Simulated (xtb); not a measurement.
AlN (SMILES [N]=[Al]), triplet, from a rough starting geometry (GFN-xTB shapes and energies of metal compounds can be far from the true ones).

Here is a job for xtb.
```
$ xtb mol.xyz --gfn 2 --uhf 2 --opt vtight --json

# file mol.xyz
2

Al     0.09480904    -0.01411577    -0.81712334
N     -0.00831064     0.02848562     0.87066755
```

Task: What does this run give for the dipole moment, total energy at the end of the optimisation?

Result: 
```json
{
  "dipole_moment": "3.63 D",
  "total_energy_at_the_end_of_the_optimisation": "-3.8023 Eh"
}
```
